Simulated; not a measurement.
All-electron atom: the nickel ion Ni4+ in [Ne] 3s2 3p5 3d6 4f1 (not the ground configuration).

All-electron calculation, scalar-relativistic Kohn-Sham, r2SCAN, spin-polarised, spherical densities, finite nucleus; open shells are filled with parallel spins first; meta-GGA in the generalised Kohn-Sham scheme; Fermi nuclear charge, rms radius 3.7757 fm. Program: a radial shooting solver on a logarithmic mesh with Libxc functionals.

Energy parts (Ry):
| part | energy |
|---|---|
| total | -3024.17200 |
| kinetic | 3066.75716 |
| electron-nucleus | -7121.08301 |
| Hartree | 1152.31030 |
| exchange-correlation | -122.15644 |

Orbitals (lengths in bohr, moments of r in powers of bohr; <r^-3> diverges for s and p1/2):
orbital,occ.,eigenvalue (Ry),<r^-3>,<r^4>,<r^2>
1s up,1,-611.9358,-,0.00003995,0.003938
1s down,1,-611.8742,-,0.00003993,0.003937
2s up,1,-79.26546,-,0.008715,0.07067
2s down,1,-78.96650,-,0.008597,0.07028
2p up,3,-68.95933,624.4,0.006578,0.05693
2p down,3,-68.69260,626.8,0.006474,0.05657
3s up,1,-14.49347,-,0.5445,0.5890
3s down,1,-13.77031,-,0.5708,0.6014
3p up,3,-11.40479,87.15,0.6748,0.6378
3p down,2,-10.68915,84.13,0.7217,0.6566
3d up,5,-6.44272,9.409,1.143,0.7522
3d down,1,-5.74876,9.052,1.356,0.8088
4s up,0,-3.93338,-,22.57,3.924
4s down,0,-3.64493,-,24.41,4.087
4p up,0,-3.18850,12.55,35.77,4.914
4p down,0,-2.92336,11.83,38.92,5.130
4f up,1,-1.38790,0.06484,261.7,13.17

The highest occupied level is 4f up at -18.883 eV. The configuration is held as typed, so some empty levels lie below it. The density falls to 0.001 e/bohr^3 at r = 4.23 bohr.

The calculation behind this needed 0.14 s of wall time on one thread (processor not recorded).
